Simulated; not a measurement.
The numbers below are computed, except where a source is named.
Polarisability of neutral mendelevium, [Rn] 5f13 7s2, at imaginary frequency. Code: a radial shooting solver on a logarithmic mesh with Libxc functionals. Model: scalar-relativistic Kohn-Sham, PBE, spin-polarised, spherical densities, finite nucleus; open shells are filled with parallel spins first (spin-orbit coupling, left out, can overturn this in heavy ions); Fermi nuclear charge, rms radius 5.89 fm (estimated from 0.836 A^(1/3) + 0.57 fm). Response by self-consistent Sternheimer equations with the Hartree and adiabatic LDA kernel, the relativistic mass of each level held fixed and spin-orbit coupling left out.

| w (hartree) | alpha1(iw) (bohr^3) |
|---|---|
| 0.00266 | 113.2 |
| 0.0143 | 112.2 |
| 0.0360 | 106.6 |
| 0.0697 | 92.13 |
| 0.118 | 69.59 |
| 0.186 | 46.68 |
| 0.280 | 29.43 |
| 0.413 | 18.42 |
| 0.605 | 11.79 |
| 0.892 | 7.680 |
| 1.35 | 4.906 |
| 2.12 | 2.900 |
| 3.59 | 1.475 |
| 6.94 | 0.5660 |
| 17.5 | 0.1254 |

Static values: alpha1 = 113.3 bohr^3 (16.79 angstrom^3; uncoupled 196.5). C6 = 1558, triple-dipole C9 = 123900 atomic units. One-pole (London) frequency 4 C6 / (3 alpha1^2) = 0.162 hartree, against 0.149 for minus the highest occupied eigenvalue. Recommended static value: 109 bohr^3 (Schwerdtfeger and Nagle, 2023 table).

Time and hardware: the run behind this needed 4.3 s of wall time on one thread (processor not recorded).
